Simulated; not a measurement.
Reactions of `CC[O][SnH3]`.

Isolated molecules relaxed with PBE0-D4/def2-TZVP; ΔE leaves out vibrations. CCSD(T)/CBS adds triple-zeta CCSD(T) − MP2 to the extrapolated MP2 energy (def2 sets, frozen cores). This one scheme is used for every species. Functionals use def2-TZVPP. def2 core potentials past Kr. For In, Sn outer-core shells are correlated without core-valence functions, which leaves a few kJ/mol of doubt a bond. Each species was taken in one conformer, which may not be the lowest.

| reaction | r2SCAN-D4 (eV) |
| --- | --- |
| `CC[O][SnH3]` + `C#CN` → `C#C[NH][SnH3]` + `CCO` | 0.11 |
| `CC[O][SnH3]` + `C[NH][InH][F]` → `C[NH][In]([CH3])[F]` + `C[O][SnH3]` | -0.10 |
| `CC[O][SnH3]` + `[OH][Al]([Cl])[Cl]` → `CC[O][Al]([Cl])[Cl]` + `[OH][SnH3]` | 0.02 |
| `CC[O][SnH3]` + H₂O → `[OH][SnH3]` + `CCO` | 0.00 |
| `CC[O][SnH3]` + H₂ → `C[O][SnH3]` + CH₄ | -0.56 |
| `CC[O][SnH3]` + `[AlH2][SH]` → `C[S][AlH2]` + `C[O][SnH3]` | 0.35 |
| `CC[O][SnH3]` + `CNBF` → `FBN[CH2][SnH3]` + `CCO` | 0.48 |
| `CC[O][SnH3]` + `CC(C)=O` → `CCCC(C)=O` + `[OH][SnH3]` | -0.37 |
| `CC[O][SnH3]` + HCl → `[Cl][SnH3]` + `CCO` | -0.80 |

Question: Give the CCSD(T)/CBS values in the same order. (An estimate is asked.)

Answer: Computed: 0.11, -0.15, 0.04, 0.06, -0.54, 0.36, 0.47, -0.42, -0.75 eV.

Largest T1 diagnostic: 0.016, for `C[NH][InH][F]`.

Wall times of runs on species here: PBE0-D4/def2-TZVP vibrational analysis (20 runs), 0.15 s to 3.5 min each. They ran on 2 to 4 threads of various AMD EPYC, Arm Neoverse and Intel Xeon processors (where recorded), plus one NVIDIA H100 GPU for one of the runs. Some shared hosts and GPUs; development build.
